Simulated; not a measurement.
Cost and result for the atomization energy of CH5FOSiTe (`C[Si](O)(F)[TeH]`) (10 atoms, 9 bonds).

```xyz
10

C     1.3380    0.0293   -0.6006
Si   -0.4345    0.0418   -0.0986
O    -1.2141   -1.0590   -1.0179
F    -1.0279    1.5059   -0.3435
Te   -0.8778   -0.4905    2.3050
H     1.7759   -0.9537   -0.4183
H     1.9026    0.7691   -0.0305
H     1.4268    0.2617   -1.6652
H    -2.1423   -1.2163   -0.8345
H    -0.7468    1.1117    2.7040
```

Charge 0, multiplicity 1. Correlated methods include outer-core shells of Te, which these sets cover unevenly. Te: def2 effective core potential. The geometry is a stationary point of PBE0-D4/def2-TZVP. It is one conformer, not always the lowest. Program: an electronic-structure code. All runs use 4 threads of an AMD EPYC 9R14 on a shared host. Times are those of one run each, without the atoms' runs, and a repeat can differ threefold. Electronic energies, without spin–orbit coupling; frozen cores. CCSD(T)/CBS adds CCSD(T) − MP2 in def2-TZVPP to the MP2 limit, and its time is that of the two runs behind it. T1 = 0.011. With those shells the extrapolation isn't a true limit. B3LYP takes the VWN-RPA correlation (the form of Gaussian; ORCA's B3LYP/G).

CCSD(T)/CBS is a level of theory with its own doubt, some kJ/mol a heavy atom from the limit and from the frozen cores, so smaller differences don't rank the functionals.

```tsv
level	functions	wall time	atomization (kcal/mol)	difference from CCSD(T)/CBS	per bond
PBE-D4/def2-TZVPP (with forces)	255	1.9 s	887.6	4.1	0.5
PBE0-D4/def2-TZVPP	255	2.5 s	871.1	-12.4	-1.4
r2SCAN-D4/def2-TZVPP (with forces)	255	3.2 s	878.1	-5.4	-0.6
B3LYP-D4/def2-TZVPP (with forces)	255	3.7 s	872.7	-10.8	-1.2
B2PLYP/def2-TZVPP	255	4.4 s	865.0	-18.5	-2.1
ωB97X-V/def2-TZVPP	255	5.5 s	878.8	-4.7	-0.5
ωB97M-V/def2-TZVPP (with forces)	255	8 s	876.6	-6.9	-0.8
MP2/def2-QZVPP	473	15 s	890.1	6.6	0.7
CCSD(T)/def2-TZVPP	255	3.1 min	855.0	-28.5	-3.2
CCSD(T)/CBS(def2)	–	3.3 min	883.5	0.0	0.0
```

From PBE to PBE0 (25 % exact exchange), in def2-TZVPP and without D4, the atomization energy moves by −15.6 kcal/mol: exact exchange takes away binding that semilocal exchange gives to molecules. The D4 term adds +9.8 kcal/mol with B3LYP and +5.2 kcal/mol with PBE0; it sums over pairs of atoms, weighted by their polarisabilities, and B3LYP, whose exchange is more repulsive, gets the larger term. In def2-TZVPP, CCSD(T) changes the Hartree–Fock value by +220.2 kcal/mol (the triples alone add +13.5 kcal/mol) and MP2 changes it by +238.3 kcal/mol; breaking electron pairs costs correlation energy, which Hartree–Fock lacks.

Spin–orbit coupling would lower the free Te atoms strongly, and the atomization energy with them, by more than many differences here.
